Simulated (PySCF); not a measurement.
## ¹⁹F chemical shifts

[PySCF: GFN2-xTB geometry; shieldings: GIAO PBE0/pcSseg-1; equivalent nuclei averaged; one computed conformer; no relativistic terms; in vacuum]

Shieldings were converted by a linear fit to measured shifts: ¹⁹F: δ = 146.13 − 0.903σ +14.6 on sp3 carbon (rms 6.0 ppm, 223 shifts, 7.0 ppm with the 5 outliers that the fit left out vs CFCl3, solution or neat liquid). A few per cent of atoms miss by over 2 rms, more outside the fitted compound classes.

(1) Give the ¹⁹F shifts of `COCCC(F)(F)F`, `FC(F)(F)c1cc(=S)cco1`, `CNNCC(F)(F)F`.

(2) Match the shifts 42.1, -69.3, -150.3, -168.8 ppm to `O=C(c1cccs1)C(F)(F)F`, `CC(F)(C#N)C#N`, `C=C[C@@H]1[SiH2]SCS[C@@H]1F`, `N#CCCC(=O)F`.

Answers

(1) 
| compound | environment | δ (ppm) |
| --- | --- | --- |
| COCCC(F)(F)F | fluorine of a CF3 group (×3) | -69.3 |
| FC(F)(F)c1cc(=S)cco1 | fluorine of a CF3 group (×3) | -70.6 |
| CNNCC(F)(F)F | fluorine of a CF3 group (×3) | -70.5 |

(2) 42.1: N#CCCC(=O)F (fluorine bonded to C); -69.3: O=C(c1cccs1)C(F)(F)F (fluorine of a CF3 group); -150.3: CC(F)(C#N)C#N (fluorine on an sp3 carbon); -168.8: C=C[C@@H]1[SiH2]SCS[C@@H]1F (fluorine on an sp3 carbon).

Timing: 7 timed runs behind this (PBE0/pcSseg-1 NMR shielding; inputs of 10 to 18 atoms) needed 11 to 60 s of wall time each (median 21 s), on one thread of Arm Neoverse V2 or Intel Xeon 6975P-C (where recorded). Some hosts were shared, so the times are rough.
